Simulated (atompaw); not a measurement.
## How hard is this cobalt PAW (atompaw) potential?

* Element: cobalt (Co)
* Generator: atompaw 4.2.0.5
* Type: PAW
* Functional: PBE
* Relativity: scalar-relativistic
* Frozen core: [Ne] 3s2
* Valence charge: 15
* Reference configuration: 3p6 3d7 4s2 4p0
* Partial waves: 4s (bound): rc 2.25 bohr; 4s channel at 0.7 Ry: rc 2.25 bohr; 3p (bound): rc 1.40 bohr; 4p (bound, empty): rc 2.25 bohr; 3d (bound): rc 0.90 bohr; 3d channel at -0.2 Ry: rc 0.90 bohr
* Local potential: bessel scheme, radius 1.60 bohr
* Core correction: smooth core density matched at 1.20 bohr
* Augmentation charge: sinc compensation charge, radius 1.65 bohr; PAW radius 2.25 bohr; waves and projectors: custom rrkj gramschmidtortho

The pseudo-atom Hamiltonian at the reference potential is diagonalised in spherical Bessel functions j_l(qr) that vanish at 20 bohr, with q² up to the cutoff. All-electron valence levels (Ry): 4s -0.4020, 3p -4.8242, 4p -0.0938, 3d -0.6030.

Q: How do the lowest levels (Ry) of each channel move with the cutoff, and are there ghosts?

A:

```
cutoff (Ry)     s #1    s #2     p #1     p #2     d #1    f #1  Σ f·Δε (mRy)
          8  -0.4020  0.0037  -0.0938   0.0482   0.0596  0.1119       33020.1
         15  -0.4020  0.0037  -3.5858  -0.0938   0.0591  0.1119       12064.7
         21  -0.4021  0.0037  -4.4742  -0.0938   0.0586  0.1119        6730.8
         35  -0.4021  0.0037  -4.8172  -0.0938   0.0563  0.1119        4655.9
         45  -0.4021  0.0037  -4.8231  -0.0938   0.0392  0.1119        4501.0
         60  -0.4021  0.0037  -4.8236  -0.0938  -0.2187  0.1119        2693.1
         90  -0.4021  0.0037  -4.8241  -0.0938  -0.5491  0.1119         376.9
        110  -0.4021  0.0037  -4.8242  -0.0938  -0.5931  0.1119          68.8
        160  -0.4021  0.0037  -4.8242  -0.0938  -0.6017  0.1119           8.1
        200  -0.4021  0.0037  -4.8242  -0.0938  -0.6026  0.1119           2.3
        300  -0.4021  0.0037  -4.8242  -0.0938  -0.6028  0.1119           0.3
        400  -0.4021  0.0037  -4.8242  -0.0938  -0.6029  0.1119           0.0
```

Result: no extra level below or beside the all-electron valence levels (s, p, d, f tested); 10 mRy is reached at 140 Ry and 1 mRy at 230 Ry.

Timing: the atompaw run behind this took 6.5 s of wall time on one thread (processor not recorded).
